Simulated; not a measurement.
Polarisability of neutral plutonium, [Rn] 5f6 7s2, at imaginary frequency. All-electron calculation, scalar-relativistic Kohn-Sham, LB94 model potential, spin-polarised, spherical densities, finite nucleus; open shells are filled with parallel spins first (spin-orbit coupling, left out, can overturn this in heavy ions); Fermi nuclear charge, rms radius 5.8948 fm. Program: a radial shooting solver on a logarithmic mesh with Libxc functionals. Response by self-consistent Sternheimer equations with the Hartree and adiabatic LDA kernel, the relativistic mass of each level held fixed and spin-orbit coupling left out.

w (hartree),alpha1(iw) (bohr^3)
0.00266,107.9
0.0143,107.0
0.0360,102.4
0.0697,90.01
0.118,69.84
0.186,48.11
0.280,31.04
0.413,19.88
0.605,12.96
0.892,8.468
1.35,5.289
2.12,2.992
3.59,1.446
6.94,0.5323
17.5,0.1175

Static values: alpha1 = 107.9 bohr^3 (15.99 angstrom^3; uncoupled 213.0). Recommended static value: 132 bohr^3 (Schwerdtfeger and Nagle, 2023 table).

Timing: the run behind this needed 9.4 s (wall time) on one thread (processor not recorded).
